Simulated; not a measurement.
Values are calculated unless marked as measured or tabulated.
Excited configurations of Rn: one electron is placed in a higher orbital outside [Hg] 6p5. The ground configuration is [Rn]. Code: a radial shooting solver on a logarithmic mesh with Libxc functionals. Model: Dirac Kohn-Sham, PBE, spin-unpolarised, spherical densities, point nucleus; open shells fill j = l - 1/2 first. Excitation = E - E(ground); binding = E(ion) - E, where the ion is the core of charge +1; n* = 1/sqrt(2 binding) in atomic units, and the quantum defect is n - n*.

outer orbital,excitation (eV),binding (eV),n*,eigenvalue (eV),<r> (bohr)
5f5/2,9.776,0.916,3.855,-0.431,17.13
6d3/2,8.616,2.075,2.560,-0.621,7.243
6f5/2,10.054,0.637,4.621,-0.366,28.82
7p1/2,8.178,2.514,2.327,-1.297,7.740
7d3/2,9.444,1.248,3.302,-0.668,14.67
7f5/2,10.229,0.463,5.421,-0.288,43.05

The Delta-SCF ionisation energy is 10.692 eV (NIST Atomic Spectra Database: 10.749 eV, measured). Self-interaction in the functional shifts the binding energies and quantum defects, so they are the method's values and not measured ones. Spin polarisation and multiplet splitting are left out, so open shells lie too high by an amount that depends on their filling.

Beside tabulated values, note that spin-unpolarised runs miss the spin-polarisation part of the exchange energy of open shells.

Time and hardware: 8 timed runs behind this needed 0.14 to 0.28 s of wall time each (median 0.17 s), on one thread (processor not recorded).
